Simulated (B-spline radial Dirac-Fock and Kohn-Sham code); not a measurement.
## At⁶⁺: non-radiative channels of the 4f7/2 vacancy

System: astatine as At⁶⁺, [Xe] 4f14 5d10 6s1.

Method: one-electron (LDA, Dirac) transition rates at Dirac-Fock energies. Computed with a radial atomic solver. Kinetic energies are configuration averages from the vacuum level; the two-hole energies are estimated from single-hole states.

```
transition  kinetic energy (eV)  width (meV)  share (%)
   N7-O4O4                22.84         2.22        2.8
   N7-O4O5                26.82         33.7       42.6
   N7-O5O5                31.20         41.4       52.3
   N7-O4P1                61.24        0.257        0.3
   N7-O5P1                65.36         1.55        2.0
```

The listed channels hold 100 % of the non-radiative rate. Summed by principal shells, of 0.0792 eV in all: NOO 97.7 %, NOP 2.3 %.
